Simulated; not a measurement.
Reactions of C3H8BN (`CC1(C)BN1`).

Computed with an electronic-structure code on PBE0-D4/def2-TZVP structures; ΔE is electronic, products minus reactants. CCSD(T)/CBS is the MP2 limit (def2-TZVPP, def2-QZVPP) plus CCSD(T) − MP2 in def2-TZVPP, frozen cores. Functionals use def2-TZVPP. For Sc outer-core shells are correlated without core-valence functions, which leaves a few kJ/mol of doubt a bond. Scalar relativity is left out up to krypton. One conformer a species, not always the lowest.

```tsv
reaction	CCSD/CBS(def2) (kJ/mol)	HF/CBS(def2) (kJ/mol)	PBE0-D4 (kJ/mol)
`CC1(C)BN1` + `BCBO` → `BCB(C)O` + `CC1BN1`	-40	-40	-43
`CC1(C)BN1` + `O[SiH2]N[SiH2]Cl` → `CO[SiH2]N[SiH2]Cl` + `CC1BN1`	64	51	62
`CC1(C)BN1` + `N[SiH](S)Cl` → `CN[SiH](S)Cl` + `CC1BN1`	47	41	45
`CC1(C)BN1` + `[OH][Sc]([OH])[OH]` → `C[O][Sc]([OH])[OH]` + `CC1BN1`	60	44	58
```

Q: Give the CCSD(T)/CBS values in the same order. (Estimate.)

A: The calculation gave: -40, 66, 48, 61 kJ/mol.

Largest T1 diagnostic: 0.016, for `[OH][Sc]([OH])[OH]`.

Wall times of runs on species here: PBE0-D4/def2-TZVP vibrational analysis (6 runs), 69 s to 2.8 min each. They ran on 2 to 4 threads of Arm Neoverse V1 or Arm Neoverse V2 (where recorded). Some shared hosts; development build.
